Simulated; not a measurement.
These are the eigenvalues of the occupied orbitals of an atom or ion with whole-number occupations (eV). Calculated with a radial shooting solver on a logarithmic mesh with Libxc functionals: scalar-relativistic Kohn-Sham, LB94 model potential, spin-polarised, spherical densities, finite nucleus; Fermi nuclear charge, rms radius of each element as measured or else 0.836 A^(1/3) + 0.57 fm.

| orbital | eigenvalue |
|---|---|
| 1s up | -150398.1 |
| 1s down | -150398.1 |
| 2s up | -29335.93 |
| 2s down | -29335.92 |
| 2p up | -23358.05 |
| 2p down | -23358.04 |
| 3s up | -7655.680 |
| 3s down | -7655.670 |
| 3p up | -6035.069 |
| 3p down | -6035.060 |
| 3d up | -4847.129 |
| 3d down | -4847.121 |
| 4s up | -2070.877 |
| 4s down | -2070.865 |
| 4p up | -1545.740 |
| 4p down | -1545.731 |
| 4d up | -1093.597 |
| 4d down | -1093.589 |
| 4f up | -641.8903 |
| 4f down | -641.8798 |
| 5s up | -487.5993 |
| 5s down | -487.5807 |
| 5p up | -316.5942 |
| 5p down | -316.5776 |
| 5d up | -160.5518 |
| 5d down | -160.5334 |
| 6s down | -78.2921 |
| 6s up | -78.2882 |
| 6p down | -39.6477 |
| 6p up | -39.4232 |
| 5f down | -19.8507 |
| 5f up | -19.8111 |
| 7s up | -14.5660 |

Which element is it, and in what charge state? The configuration may be excited. Open shells, if any, are filled with parallel spins first.

Answer. Z = 102, nobelium, charge +1: No+ in [Rn] 5f14 7s1. The list shows which subshells hold electrons but not how many an open one holds; the 1s level, -5527 hartree, gives Z - s = 105.1 by -(Z - s)^2/2, which with screening and relativity narrows Z to a few neighbours, and the depths of the outer levels then fix element, charge and occupations together.

Time and hardware: the run behind this took 13 s on one thread (processor not recorded).
